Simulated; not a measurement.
The numbers below are computed, except where a source is named.
Neutral livermorium, configuration [Rn] 5f14 6d10 7s2 7p3.75 7d0.25 (fractional occupations, a model configuration). Code: a radial shooting solver on a logarithmic mesh with Libxc functionals. Model: scalar-relativistic Kohn-Sham, exchange-only PBE, spin-unpolarised, spherical densities, finite nucleus; Fermi nuclear charge, rms radius 6.12 fm (estimated from 0.836 A^(1/3) + 0.57 fm).

Radial electron density D(r) = 4 pi r^2 rho(r):

r (bohr)   D(r) (e/bohr)
0.0009338          80.43
0.001131           94.85
0.001371           110.5
0.001661           127.1
0.001997           143.1
0.002419           159.0
0.002932           172.9
0.003552           183.1
0.004304           188.4
0.005215           187.6
0.006319           180.9
0.007656           170.2
0.009277           159.3
0.01124            153.9
0.01362            159.7
0.0165             179.3
0.02               208.5
0.02423            235.9
0.02936            246.6
0.03557            233.7
0.04276            208.8
0.05181            194.1
0.06277            208.8
0.07606            238.4
0.09216            243.8
0.1117             209.5
0.1353             173.6
0.1639             176.8
0.1986             194.3
0.2407             170.9
0.2916             115.0
0.3534             82.76
0.4282             83.62
0.5188             80.65
0.6286             61.21
0.7617             41.71
0.9156             30.56
1.109              22.70
1.344              15.65
1.629              9.904
1.973              5.985
2.391              3.570
2.897              2.096
3.511              1.157
4.254             0.5618
5.154             0.2273
6.245            0.07477
7.567            0.02253
9.169            0.01094
11.11           0.009825
13.46            0.01022
16.31            0.01030
19.61           0.009542
23.75           0.007822
28.78           0.005486
34.88           0.003089
42.26           0.001214
51.2           0.0002752

D(r) has 6 maxima, at r = 0.00463, 0.0291, 0.0858, 0.202, 0.460, 15.2 bohr, and minima at 0.0113, 0.0522, 0.147, 0.380, 10.8 bohr, inside which lie 1.76, 10.45, 30.32, 62.92, 115.79 electrons.

Cost: the calculation behind this took 0.21 s (wall time) on one thread (processor not recorded).
